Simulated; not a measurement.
Reactions of `[F][Au]`.

Program: an electronic-structure code. Geometries: PBE0-D4/def2-TZVP. ΔE: electronic, gas phase. CCSD(T)/CBS is the MP2 limit (def2-TZVPP, def2-QZVPP) plus CCSD(T) − MP2 in def2-TZVPP, frozen cores. This one scheme is used for every species, atoms too. DFT in def2-TZVPP. Open shells (•) are unrestricted, without spin–orbit coupling. Spin–orbit coupling would lower the free atoms: a little for F. Elements past krypton have def2 core potentials. For Au outer-core shells are correlated without core-valence functions, so the limit isn't a true one: a few kJ/mol of doubt a bond, and 10 to 20 or more in all where bonds break to atoms.

```
                                       reaction  CCSD(T)/CBS(def2) (kJ/mol)
             `[F][Au]` + HCl → `[Cl][Au]` + H–F                        -144
           `[F][Au]` + CH₃OH → `C[O][Au]` + H–F                         -15
`[F][Au]` + dimethylamine → `C[N](C)[Au]` + H–F                           ?
                           `[F][Au]` → Au• + F•                         295
           `[F][Au]` + CH₃SH → `C[S][Au]` + H–F                        -168
             `[F][Au]` + H₂O → `[OH][Au]` + H–F                           ?
             `[F][Au]` + H₂S → `[SH][Au]` + H–F                        -168
```

Q: Fill in the missing values. (Best estimate.)

A: the program gave: `[F][Au]` + dimethylamine → `C[N](C)[Au]` + H–F: -56.9 kJ/mol; `[F][Au]` + H₂O → `[OH][Au]` + H–F: -12.2 kJ/mol.

Largest T1 diagnostic: 0.033, for `C[O][Au]`, so its coupled-cluster energy is less sure.

Wall-clock times of runs on species here (2 to 10 atoms): PBE0-D4/def2-TZVPP single point (14 runs), 0.15 to 2.7 s each; MP2/def2-QZVPP single point (4 runs), 9 to 22 s each. They ran on 2 to 4 threads of various AMD EPYC, Arm Neoverse and Intel Xeon processors (where recorded). Some hosts were shared with other jobs. The program was a development build.
